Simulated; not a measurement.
Reactions of CH6BNO, SMILES `CB(N)O`.

Gas-phase electronic energies from the program, PBE0-D4/def2-TZVP geometries. CCSD(T)/CBS adds triple-zeta CCSD(T) − MP2 to the extrapolated MP2 energy (def2 sets, frozen cores). This one scheme is used for every species. DFT in def2-TZVPP. B3LYP here is the variant with VWN-RPA as its local correlation; programs differ in this. def2 core potentials past Kr. For Na, Te outer-core shells are correlated without core-valence functions, which leaves a few kJ/mol of doubt a bond. One conformer a species, not always the lowest.

| reaction | B3LYP-D4 (kJ/mol) | CCSD(T)/CBS(def2) (kJ/mol) |
| --- | --- | --- |
| `CB(N)O` + `FC[TeH]` → `NB(O)F` + `CC[TeH]` | -174 | -184 |
| `CB(N)O` + `O[SiH3]` → `CB(N)O[SiH3]` + H₂O | -7 | -9 |
| `CB(N)O` + `[Na][SH]` → `C[S][Na]` + `NBO` | 79 | 83 |
| `CB(N)O` + `NCOCO` → `NCB(N)O` + `COCO` | 15 | 17 |
| `CB(N)O` + `C[SiH2]B(F)F` → `CB(C)N` + `O[SiH2]B(F)F` | 32 | 31 |
| `CB(N)O` + `O[SiH](F)O[SiH2]F` → `NB(O)[SiH2]F` + `CO[SiH](O)F` | 243 | 254 |
| `CB(N)O` + `OBCl` → `CB(N)B(O)Cl` + H₂O | 134 | 128 |
| `CB(N)O` + `C[SiH2]P` → `CB(N)P` + `C[SiH2]O` | 34 | 31 |
| `CB(N)O` + `NBNC=O` → `NB(O)C=O` + `CNBN` | 112 | 109 |
| `CB(N)O` + `O[SiH2][TeH]` → `NB(O)[TeH]` + `C[SiH2]O` | 32 | 30 |

Largest T1 diagnostic: 0.015, for `NBNC=O`.

Wall-clock times of runs on species here (3 to 13 atoms): PBE0-D4/def2-TZVPP single point (29 runs), 0.2 to 5.5 s each; PBE0-D4/def2-TZVP vibrational analysis (24 runs), 0.8 s to 4.6 min each. They ran on 2 to 4 threads of various AMD EPYC, Arm Neoverse and Intel Xeon processors (where recorded). Some hosts were shared with other jobs. The program was a development build.
